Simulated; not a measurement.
`[F][InH][SH]` + `N#CO` → `N#C[O][InH][F]` + H₂S  (ligand exchange at the In–S bond)

Gas-phase electronic energies from the program, PBE0-D4/def2-TZVP geometries. CCSD(T)/CBS adds triple-zeta CCSD(T) − MP2 to the extrapolated MP2 energy (def2 sets, frozen cores). This one scheme is used for every species. Elements past krypton have def2 core potentials. For In outer-core shells are correlated without core-valence functions, which leaves a few kJ/mol of doubt a bond. One conformer a species, not always the lowest.

`[F][InH][SH]`:

Cartesian coordinates in Å:
```
F -0.432 -1.800 0.358
In -0.601 0.147 0.357
S 1.247 1.034 -0.812
H -1.945 0.819 1.137
H 1.731 -0.199 -1.040
```

`N#CO`:

```xyz
4

N     1.005    0.965   -0.819
C     0.342    0.176   -0.303
O    -0.367   -0.757    0.237
H    -0.980   -0.385    0.885
```

`N#C[O][InH][F]`:

Cartesian coordinates in Å:
```
N 0.507 2.310 -1.343
C 0.666 1.235 -0.943
O 0.880 0.055 -0.525
In -0.334 -1.045 0.667
F -1.873 0.035 1.050
H 0.154 -2.589 1.094
```

H₂S:

```xyz
3

S    -0.164   -0.383   -0.458
H     0.443    0.812   -0.419
H    -0.278   -0.429    0.877
```

| species | CCSD(T)/def2-SVP energy (Eh) |
| --- | --- |
| `[F][InH][SH]` | -687.62665 |
| `N#CO` | -168.08110 |
| `N#C[O][InH][F]` | -456.96359 |
| H₂S | -398.73539 |

(1) Work out ΔE.

Largest T1 diagnostic among the species: 0.017.

Answers

(1) ΔE = (-456.96359) + (-398.73539) − (-687.62665) − (-168.08110) = 0.00877 Eh = +0.24 eV. CCSD(T)/CBS gives +0.29 eV.

Leaving LDA and LC-ωPBE aside and taking each functional with its dispersion term where it has one, the values, not all of them listed here, spread over 0.14 eV, from BLYP-D4 to HSE06-D4. LDA lies +0.07 eV from PBE without D4. From r2SCAN to r2SCAN0 (25 % exact exchange), in def2-TZVPP and without D4, ΔE moves by +0.04 eV.

Wall-clock times of runs on species here (3 to 6 atoms): BLYP-D4/def2-TZVPP single point (4 runs), 0.2 to 2.7 s each on 2 threads; LC-wPBE/def2-TZVPP single point (3 runs), 1.2 to 3.2 s each on 2 threads; CCSD(T)/def2-TZVPP single point (4 runs), 0.3 s to 2.7 min each on 2 threads, plus one NVIDIA H100 GPU for one of the runs; PBE0-D4/def2-TZVP vibrational analysis (4 runs), 2.9 s to 2.2 min each on 2 threads. They ran on AMD EPYC 7R13 or Arm Neoverse V1 (where recorded). Some hosts and some GPUs were shared, and the program was a development build.
